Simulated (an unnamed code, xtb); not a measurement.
PBE-D3(BJ) against CCSD(T) for [H2Sb]+, multiplicity 1. Each level is taken at its own relaxed geometries (xtb for GFN1-xTB, GFN2-xTB; the unnamed code for the rest; where no basis is named, def2-TZVP with def2 ECPs; correlated levels with the program's default frozen cores; DFT functionals carry a dispersion term only where D3 is named).

The structure compared is the lowest at CCSD(T) among those that both levels reach and that pass the checks made (modes over 15 cm⁻¹, clear bonding, no singlet with degenerate open orbitals and, where defined, T1 under 0.022 for singlets or 0.03 for open shells and <S²> within 0.1 of the pure value). Its geometry at PBE-D3(BJ):

```xyz
3

Sb     0.0161     0.8165     0.0341
H     -1.2230    -0.3848    -0.0045
H      1.2069    -0.4317    -0.0296
```
Charge +1, spin multiplicity 1.

```tsv
quantity	GFN1-xTB	GFN2-xTB	PBE-D3(BJ)	CCSD(T)
mean Sb–H bond (Å)	1.677	1.711	1.726	[?]
highest mode (cm⁻¹)	1992	1644	1929	[?]
harmonic zero-point energy (kcal/mol)	6.83	5.77	6.68	[?]
```

### Question
Estimate the withheld CCSD(T) values from the levels shown.

### Answer

- mean Sb–H bond (Å), CCSD(T): 1.701
- highest mode (cm⁻¹), CCSD(T): 2025
- harmonic zero-point energy (kcal/mol), CCSD(T): 7.00

PBE-D3(BJ) − CCSD(T): mean Sb–H bond (Å) +0.025; highest mode (cm⁻¹) -95; harmonic zero-point energy (kcal/mol) -0.33.

The ab initio and DFT runs are restricted. Only some starts were tried; other isomers or loose complexes may lie lower. Modes are matched by rank, not by symmetry. 

CCSD(T) is a level with limits of its own, so these are differences from it and not errors. Differences are taken before rounding.
CCSD(T): The log notes that the restricted HF determinant, a minimum among restricted ones, is lowered by spin polarisation, as is common in HF with low-lying triplets, stretched bonds or diradicals.
CCSD(T): Frozen orbitals beyond the core potentials: 4.
Bonds are judged by distance (1.2 times the sum of covalent radii, 1.32 for bridging hydrogen, 1.5 where pieces are held stiffly; atoms across a flat four-ring of two O, N, S or halogen bridges, and doubly bridged s-block atoms, are not joined).
